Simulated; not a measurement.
Reaction: KF (SMILES [F][K]) → KF+ (parent SMILES [K][F], doublet) + e-
Each species at its own B3LYP-D3(BJ)/def2-TZVP minimum.

Wanted: adiabatic ionisation energy (electronic), in eV. Open shells are spin-unrestricted; no spin-orbit coupling. Correlated methods leave the cores frozen (noble-gas shells, and filled d and f shells in the p block). No relativity. CBS(X,Y): correlation extrapolated as X^-3, Hartree-Fock from the larger set. A bracket is a step between two methods taken in the basis named. Double hybrids freeze cores in their MP2 part. The spin of FK+ (parent SMILES [F][K], doublet) was assumed, and the state is the lowest solution found for it.

CCSD(T)/CBS(def2-TZVPP,def2-QZVPP) + [CCSDT(Q) - CCSD(T)]/def2-QZVPP + [CCSDTQ - CCSDT(Q)]/def2-TZVPP gives 9.10 eV. This value leaves out correlation of potassium's 3s and 3p shells, which matters in its ionic compounds, and its basis sets lack the diffuse functions that fluoride needs. Small differences from it therefore don't show which level is more accurate.

Task: What does PBE/def2-TZVPD give here, and how do the other levels compare?

Result: PBE gives 9.47 eV, 0.37 eV above it. Differences of the others: r2SCAN/def2-TZVPD 0.06; B3LYP/def2-TZVPD 0.24; wB97M-V/def2-TZVPD 0.07; B2PLYP/def2-TZVPD 0.06; CCSD(T)/CBS(def2-TZVPP,def2-QZVPP) 0.00 eV.
